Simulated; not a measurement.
Reactions of C2H10GeSi (`[SiH3]C[CH2][GeH3]`).

Isolated molecules relaxed with PBE0-D4/def2-TZVP; ΔE leaves out vibrations. CCSD(T)/CBS is the MP2 limit (def2-TZVPP, def2-QZVPP) plus CCSD(T) − MP2 in def2-TZVPP, frozen cores. This one scheme is used for every species. Functionals use def2-TZVPP. B3LYP here is the variant with VWN-RPA as its local correlation; programs differ in this. Elements past krypton have def2 core potentials. For Ge, Sn outer-core shells are correlated without core-valence functions, which leaves a few kJ/mol of doubt a bond. Scalar relativity is left out up to krypton. Each species was taken in one conformer, which may not be the lowest.

```
                                                                              reaction  B2PLYP (kJ/mol)  B3LYP-D4 (kJ/mol)
         `[SiH3]C[CH2][GeH3]` + `OC(=S)O[SiH3]` → `OC(=S)[O][GeH3]` + `[SiH3]CC[SiH3]`               49                 48
                           `[SiH3]C[CH2][GeH3]` + `NCF` → `FCNC[SiH3]` + `[CH3][GeH3]`               23                 23
 `[SiH3]C[CH2][GeH3]` + `N[SiH2][O][SnH3]` → `[SiH3][SiH2][O][SnH3]` + `NC[CH2][GeH3]`              137                134
                                     `[SiH3]C[CH2][GeH3]` + `CF` → `FCCC[SiH3]` + GeH₄                3                  4
         `[SiH3]C[CH2][GeH3]` + `[SiH3][SiH2]S` → `[SiH3][SiH2][S][GeH3]` + `CC[SiH3]`              -70                -74
                `[SiH3]C[CH2][GeH3]` + `[OH][GeH]` → `[SiH3][O][GeH]` + `C[CH2][GeH3]`             -105               -103
                                     `[SiH3]C[CH2][GeH3]` + H₂ → `C[CH2][GeH3]` + SiH₄              -37                -32
`[SiH3]C[CH2][GeH3]` + `[SiH3]C1O[SiH2]O1` → `[GeH3][CH]1O[SiH2]O1` + `[SiH3]CC[SiH3]`               -3                 -4
                         `[SiH3]C[CH2][GeH3]` + `OCCO` → `OCCO[SiH3]` + `C[CH2][GeH3]`             -102                -99
                `[SiH3]C[CH2][GeH3]` + `CCN[SiH3]` → `CC[NH][GeH3]` + `[SiH3]CC[SiH3]`               37                 37
```

Give the CCSD(T)/CBS values in the same order. (Estimate.)

The calculation gave: 56, 28, 139, 7, -68, -100, -28, -2, -97, 37 kJ/mol.

Largest T1 diagnostic: 0.016, for `OC(=S)O[SiH3]`.

Wall times of runs on species here (2 to 14 atoms): PBE0-D4/def2-TZVPP single point (27 runs), 0.05 to 10 s each on 2 to 4 threads, plus one NVIDIA H100 GPU for one of the runs; CCSD(T)/def2-QZVPP single point (7 runs), 0.15 to 33 s each on 2 threads, plus one NVIDIA H100 GPU for 3 of the runs; MP2/def2-QZVPP single point (20 runs), 4.9 to 50 s each on 2 to 4 threads, plus one NVIDIA H100 GPU for 2 of the runs; CCSD(T)/def2-TZVPP single point (27 runs), 0.1 s to 5.6 min each on 2 to 4 threads, plus one NVIDIA H100 GPU for 3 of the runs. They ran on various AMD EPYC and Arm Neoverse processors (where recorded). Some hosts and some GPUs were shared, and the program was a development build.
